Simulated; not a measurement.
The same redistribution along the group B, Al, In.

Calculated with an electronic-structure code (gas phase, PBE0-D4/def2-TZVP geometries, no zero-point term in ΔE). CCSD(T)/CBS is the MP2 limit (def2-TZVPP, def2-QZVPP) plus CCSD(T) − MP2 in def2-TZVPP, frozen cores. Elements past krypton have def2 core potentials. For In, Y outer-core shells are correlated without core-valence functions, which leaves a few kJ/mol of doubt a bond. One conformer a species, not always the lowest.

(1) Order these by ΔE at CCSD(T)/CBS, lowest first. (Best estimate.)
A. `[SiH3][In]([Cl])[Cl]` + `[CH3][Y]([OH])[F]` → `[CH3][In]([SiH3])[Cl]` + `[OH][Y]([F])[Cl]`
B. `[SiH3]B(Cl)Cl` + `[CH3][Y]([OH])[F]` → `CB([SiH3])Cl` + `[OH][Y]([F])[Cl]`
C. `[SiH3][Al]([Cl])[Cl]` + `[CH3][Y]([OH])[F]` → `[CH3][Al]([SiH3])[Cl]` + `[OH][Y]([F])[Cl]`

Largest T1 diagnostic: 0.014, for `[CH3][Y]([OH])[F]`.

Answers

(1) B (-1.86 eV), A (-1.27 eV), C (-0.99 eV).

Wall-clock times of runs on species here (5 to 10 atoms): PBE0-D4/def2-TZVPP single point (8 runs), 1.9 to 7 s each; CCSD(T)/def2-TZVPP single point (8 runs), 32 s to 2.2 min each. They ran on 2 to 4 threads of Arm Neoverse V1 (where recorded). Some hosts were shared, and the program was a development build.
